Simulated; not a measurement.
Gas-phase electronic energies from the program, PBE0-D4/def2-TZVP geometries. CBS: MP2 limit from def2 TZ/QZ plus the TZ coupled-cluster correction, frozen cores. This one scheme is used for every species. Functionals use def2-TZVPP. For Br outer-core shells are correlated without core-valence functions, which leaves a few kJ/mol of doubt a bond. Scalar relativity is left out up to krypton. One conformer a species, not always the lowest.

`[CH3][Al]([NH2])[Br]` + H₂S → `[CH3][Al]([SH])[Br]` + NH₃  (ligand exchange at the Al–N bond)

| level | ΔE (kcal/mol) | difference from CCSD(T)/CBS |
| --- | --- | --- |
| BLYP-D4 | -4.3 | 0.9 |
| PBE | -6.1 | -0.9 |
| r2SCAN0 | -5.5 | -0.3 |
| CAM-B3LYP | -2.9 | 2.3 |
| RPA@PBE/def2-TZVPP | -3.9 | 1.3 |
| HF/def2-SVP | -3.4 | 1.8 |
| HF/def2-TZVPP | -3.7 | 1.5 |
| MP2/def2-TZVPP | -5.1 | 0.1 |
| HF/CBS(def2) | -3.4 | 1.8 |
| CCSD/CBS(def2) | -4.8 | 0.4 |
| CCSD(T)/CBS | -5.2 | 0 |

Largest T1 diagnostic among the species: 0.009.

Leaving LDA and LC-ωPBE aside and taking each functional with its dispersion term where it has one, the values, not all of them listed here, spread over 3.3 kcal/mol, from revPBE-D4 to CAM-B3LYP-D4. LDA lies +1.3 kcal/mol from PBE without D4. At CCSD(T), def2-SVP lies +1.7 kcal/mol from the extrapolated value and def2-TZVPP +0.7 kcal/mol. In def2-TZVPP, CCSD(T) changes the Hartree–Fock value by −0.9 kcal/mol (the triples alone add −0.5 kcal/mol) and MP2 changes it by −1.4 kcal/mol.

CCSD(T)/CBS has its own doubt, a few kJ/mol and more with outer-core shells, so smaller differences from it don't rank the levels.

Wall-clock times of runs on species here (3 to 9 atoms): LC-wPBE/def2-TZVPP single point, 0.75 s on 2 threads; PBE0-D4/def2-TZVPP single point (4 runs), 0.25 to 1.6 s each on 2 to 4 threads; B3LYP-D4/def2-TZVPP single point (4 runs), 0.25 to 2.3 s each on 2 to 4 threads; PBE0-D4/def2-TZVP vibrational analysis (4 runs), 2.9 to 63 s each on 2 to 4 threads. The processor was AMD EPYC 7R13 (where recorded). Some hosts were shared, so the times are rough. The program was a development build.
